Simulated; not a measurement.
Ideal-gas functions of `O[SiH]1[NH][Al]1[Cl]` at 400 K and 1 bar, from a frequency run at PBE0-D4/def2-TZVP.

Molar mass 123.55 g/mol, point group C1 (symmetry number 1), electronic degeneracy 1, moments of inertia 49.73, 508.083, 525.488 u Å². Harmonic wavenumbers (cm⁻¹, unscaled): 90, 129, 200, 258, 331, 361, 547, 616, 671, 707, 808, 853, 919, 940, 962, 2218, 3572, 3912.

Use S(trans) = R[1.5 ln M + 2.5 ln T − 1.1517]; rotational temperatures θ = 24.2544 K / I; S(rot) = R[ln(√π/σ · √(T³/θAθBθC)) + 1.5]; for each mode x = 1.438777 ν̃/T, S = R[x/(eˣ − 1) − ln(1 − e⁻ˣ)] and H = RT x/(eˣ − 1); 1 cm⁻¹ = 0.0119627 kJ/mol; R = 8.31446 J/(mol·K).

Task: By hand: the entropy, in J/(mol·K).

Result: Translation 175.0. Rotation: θ = 0.4877, 0.0477, 0.0462 K, giving 120.4. Vibration, mode by mode: 17.73, 14.77, 11.23, 9.23, 7.34, 6.70, 3.91, 3.22, 2.75, 2.49, 1.87, 1.64, 1.36, 1.28, 1.20, 0.03, 0.00, 0.00, in all 86.7. Electronic 0.0. Sum 382.1 J/(mol·K).

Task: By hand: H − E and G − E in kJ/mol, counted from the electronic energy.

Result: Zero-point energy ½ × 18094 × 0.0119627 = 108.2; thermal vibration 18.8; translation, rotation and pV give 4 RT = 13.3. H − E = 140.3 kJ/mol, and G − E = 140.3 − 400 × 382.1/1000 = -12.5 kJ/mol.

Vibration gives 23 % of the entropy, 32.5 J/(mol·K) of it from the modes under 150 cm⁻¹: soft modes count most, and the harmonic formula is weakest for them. The sum counts one conformer and one mirror image; others add a mixing term.

Wall times of runs on this molecule (8 atoms): PBE0-D4/def2-TZVP relaxation, 35 s; PBE0-D4/def2-TZVP vibrational analysis, 2.1 min. They ran on 2 threads of AMD EPYC 9R14. The hosts were shared with other jobs. The program was a development build.
